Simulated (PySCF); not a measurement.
The same groups moved round the core (propene cyano+silyl). Isolated molecules, 0 K electronic values unless said otherwise. One relaxed conformer stands for each flexible species; it need not be the lowest. Strings in code marks are SMILES.

The numbers are results of PBE-D3(BJ)/def2-TZVP // B3LYP-D3(BJ)/def2-TZVP (PySCF), not measurements. All candidates: neutral, multiplicity 1. Delta-SCF ions had no search for a lower state. Excitations are Tamm–Dancoff values on a coarser integration grid. The basis has no diffuse functions, so Rydberg states are missing or too high.

```
Quantity                                        Value
-------------------------------------------  --------
brightest of the four lowest singlets (TDA)   5.91 eV
vertical ionisation energy (Delta-SCF)        9.76 eV
LUMO                                         -2.68 eV
```

### Question
Say which member has these values.
A. `C=C[C@@H]([SiH3])C#N`
B. `C/C=C(/[SiH3])C#N`
C. `C=C(C#N)C[SiH3]`
D. `C/C([SiH3])=C\C#N`

### Answer
D, `C/C([SiH3])=C\C#N`. The others give `C=C(C#N)C[SiH3]`: 5.84 eV, 9.60 eV, -2.43 eV; `C=C[C@@H]([SiH3])C#N`: 5.98 eV, 9.61 eV, -1.61 eV; `C/C=C(/[SiH3])C#N`: 6.00 eV, 9.68 eV, -2.50 eV
